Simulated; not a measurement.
`[CH3][GeH]([OH])[F]` + `BO` → `[CH3][GeH]([OH])[BH]O` + H–F  (formal exchange of groups at a Ge–F bond)

Gas-phase electronic energies from the program, PBE0-D4/def2-TZVP geometries. CCSD(T)/CBS is the MP2 limit (def2-TZVPP, def2-QZVPP) plus CCSD(T) − MP2 in def2-TZVPP, frozen cores. This one scheme is used for every species. Functionals use def2-TZVPP. For Ge outer-core shells are correlated without core-valence functions, which leaves a few kJ/mol of doubt a bond. Scalar relativity is left out up to krypton. Each species was taken in one conformer, which may not be the lowest.

`[CH3][GeH]([OH])[F]`:

Z-matrix (Å, degrees):
```
C
Ge 1 1.923
H 1 1.090 2 108.9
H 1 1.091 2 110.1 3 -119.5
H 1 1.090 2 110.2 3 119.9
O 2 1.766 1 107.0 3 53.9
F 2 1.745 1 108.4 3 -60.9
H 2 1.538 1 118.4 3 -179.5
H 6 0.960 2 113.6 1 -179.3
```

`BO`:

Z-matrix (Å, degrees):
```
B
O 1 1.348
H 1 1.196 2 116.8
H 1 1.202 2 120.7 3 -180.0
H 2 0.961 1 113.5 3 180.0
```

`[CH3][GeH]([OH])[BH]O`:

Cartesian coordinates in Å:
```
C 1.167 -0.241 1.212
Ge 0.427 -0.031 -0.581
O 0.452 -1.709 -1.227
B -1.533 0.692 -0.622
O -2.148 1.209 0.462
H 0.518 -0.874 1.821
H 1.288 0.726 1.706
H 2.146 -0.716 1.147
H 1.389 0.833 -1.440
H 0.105 -1.766 -2.119
H -2.200 0.656 -1.620
H -1.611 1.221 1.260
```

H–F:

```xyz
2

F     0.013   -0.065    0.455
H    -0.013    0.065   -0.455
```

| level | ΔE (kcal/mol) |
| --- | --- |
| r2SCAN-D4 | 26.2 |
| HF/def2-QZVPP | 33.9 |
| SCS-MP2/def2-QZVPP | 27.1 |
| MP2/CBS(def2) | 24.6 |

Problem. What does CCSD(T)/CBS give? (Estimate.)

Solution. Computed: +24.1 kcal/mol. The listed levels differ from it by 2.1, 9.8, 3.0, 0.5 kcal/mol.

Largest T1 diagnostic among the species: 0.014.

The D4 term adds −1.7 kcal/mol with B3LYP and −1.0 kcal/mol with PBE0; it sums over pairs of atoms, weighted by their polarisabilities, and B3LYP, whose exchange is more repulsive, gets the larger term. In def2-TZVPP, CCSD(T) changes the Hartree–Fock value by −8.3 kcal/mol (the triples alone add −0.8 kcal/mol) and MP2 changes it by −7.8 kcal/mol.

B3LYP here is the variant with VWN-RPA as its local correlation; programs differ in this.

CCSD(T)/CBS has its own doubt, a few kJ/mol and more with outer-core shells, so smaller differences from it don't rank the levels.

Wall-clock times of runs on species here (2 to 12 atoms): PBE0-D4/def2-TZVPP single point (4 runs), 0.15 to 3.5 s each on 2 to 4 threads; r2SCAN-D4/def2-TZVPP single point (4 runs), 0.5 to 5.5 s each on 2 to 4 threads; PBE0-D4/def2-TZVP vibrational analysis (3 runs), 1.2 to 86 s each on 2 to 4 threads; CCSD(T)/def2-QZVPP single point (2 runs), 0.75 to 37 s each on 2 threads; MP2/def2-QZVPP single point (2 runs), 16 to 31 s each on 4 threads; CCSD(T)/def2-TZVPP single point (4 runs), 0.25 s to 5.4 min each on 2 to 4 threads. They ran on Arm Neoverse V1 or Arm Neoverse V2 (where recorded). Some hosts were shared, and the program was a development build.
